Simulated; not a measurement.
Cost and result up the ladder for CoCp(CO)2 (C₇H₅CoO₂) (15 atoms). Total charge 0; singlet. Geometry: PBE-D4/def2-SVP.

Cartesian coordinates in Å:
```
Co -0.465 0.291 0.451
C -0.216 -1.172 -0.985
C 0.737 -1.410 0.078
C 1.547 -0.251 0.179
C 1.120 0.692 -0.846
C 0.058 0.106 -1.590
H -1.001 -1.871 -1.302
H 0.793 -2.307 0.705
H 2.351 -0.081 0.904
H 1.557 1.684 -1.015
H -0.476 0.553 -2.435
C -2.077 -0.105 0.921
O -3.166 -0.376 1.232
C -0.402 1.661 1.499
O -0.359 2.587 2.205
```

The program on 4 threads of Arm Neoverse V2 on a shared host. Times are rough, and most runs start from the orbitals of an earlier one. ωB97M-V/def2-TZVP serves as the yardstick here, not as an exact answer. Differences are given only for rows in sets of like size (and for xTB, whose basis is part of the method), since another set adds its own error. Binding counts from free atoms at the same level (Co quartet, C triplet, H doublet, O triplet; other spins of the atoms weren't run), without zero-point energy or a counterpoise term.

Run but left out: HF/STO-3G, PBE-QIDH/def2-TZVP (restricted singlet, unstable in another Hartree–Fock run and untested here); MP2/def2-TZVP, CCSD(T)/def2-SVP (restricted singlet, unstable towards broken spin symmetry).

```tsv
level	functions	binding energy per atom (eV)	difference from ωB97M-V/def2-TZVP (eV)
PBE0-D4/def2-SVP	182	5.19	–
PBE-D4/def2-SVP	182	5.50	–
r2SCAN-D4/def2-TZVP	354	5.16	0.11
PBE0-D4/def2-TZVPD	432	5.11	0.05
ωB97M-V/def2-TZVP	354	5.06	0.00
r2SCAN-D4/def2-TZVPD	432	5.16	0.10
PBE-D4/def2-TZVP	354	5.38	0.32
PBE0-D4/def2-TZVP (with forces)	354	5.11	0.05
PBE-D4/def2-TZVPD	432	5.38	0.32
```

Task: Estimate how long each takes.

Result: PBE-D4/def2-SVP 3.2 s; PBE0-D4/def2-SVP 4.9 s; PBE-D4/def2-TZVP 6.5 s; PBE-D4/def2-TZVPD 13 s; r2SCAN-D4/def2-TZVP 13 s; PBE0-D4/def2-TZVP (with forces) 21 s; r2SCAN-D4/def2-TZVPD 22 s; PBE0-D4/def2-TZVPD 26 s; ωB97M-V/def2-TZVP 34 s. On shared hardware such times vary by a factor of up to 3.
